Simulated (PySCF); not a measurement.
How the functional moves excitation energies

Species: C4H2F4.
Z-matrix (Å and degrees, PBE0-D3(BJ)/def2-SVP geometry), rows numbered from 1:
```
F 
C   1  1.3647
C   2  1.4731  1  118.94
C   3  1.3057  2   63.32  1   106.18
C   4  1.4837  2  147.74  3   179.13
F   5  1.3311  4  111.15  2   176.24
F   5  1.3312  4  110.89  2   -63.32
F   5  1.3332  4  110.55  2    56.39
H   2  1.0986  1  109.52  3  -149.55
H   3  1.0877  2  147.59  4  -178.53
```

Linear-response calculations in the def2-SVPD basis (PySCF; singlets by full response, triplets Tamm–Dancoff, core orbitals frozen in the response; HF means time-dependent Hartree–Fock). 'Strongest' is the level of largest summed f among the singlets computed (10 roots, of which the last may lack a degenerate partner); it can jump between rows when another state enters that window. S1 is the lowest singlet of each run and needn't be the same state throughout; f(S1) is that of one state. Geometry: PBE0-D3(BJ)/def2-SVP; no solvent, vibrations or thermal averaging.

```tsv
functional	kind	S1 (eV)	f(S1)	strongest (eV)	T1 (eV)	HOMO (eV)	gap (eV)	ionisation energy, ΔSCF (eV)
LDA	LDA	5.32	0.001	7.08	4.85	-7.83	5.13	11.36
PBE	GGA	5.40	0.001	7.09	4.65	-7.63	5.23	11.11
B3LYP	global hybrid, 20% exact exchange	5.94	0.001	7.46	4.65	-8.98	7.38	11.59
PBE0	global hybrid, 25% exact exchange	6.04	0.001	7.60	4.58	-9.21	7.86	11.60
BHandHLYP	global hybrid, 50% exact exchange	6.57	0.001	7.11	4.53	-10.38	10.17	11.56
CAM-B3LYP	range-separated hybrid	6.18	0.001	7.65	4.62	-10.66	10.47	11.69
wB97X-D	range-separated hybrid	6.17	0.001	7.67	4.73	-11.11	11.65	11.59
LC-wPBE	range-separated hybrid	6.29	0.001	7.78	4.51	-11.97	13.03	11.84
HF	Hartree–Fock	7.33	0.144	7.33	4.05	-11.97	14.40	not settled
```

S1 runs from 5.32 eV (LDA) to 7.33 eV (HF), a spread of 2.01 eV, while the orbital gap spreads over 9.3 eV. Along PBE (0%), B3LYP (20%), PBE0 (25%), BHandHLYP (50%), HF (100%) S1 rises with the share of exact exchange. −ε(HOMO) comes closest to its own ΔSCF ionisation energy with LC-wPBE (+0.13 eV) and misses most with LDA (-3.53 eV). 'Not settled' means that the ion's SCF failed to converge or may have ended in another state than the lowest.

Cost: 9 timed runs behind this (inputs of 10 atoms) took 25 s to 2.8 min of wall time each (median 2.1 min), on one thread of Arm Neoverse V1. Among them: TDDFT HF/def2-SVPD, 25 s; TDDFT wB97X-D/def2-SVPD, 99 s; TDDFT LDA/def2-SVPD, 1.9 min; TDDFT CAM-B3LYP/def2-SVPD, 2.1 min; TDDFT LC-wPBE/def2-SVPD, 2.6 min; TDDFT PBE/def2-SVPD, 2.8 min. This isn't a like-for-like benchmark. The hosts were shared with other jobs, which can slow a run.
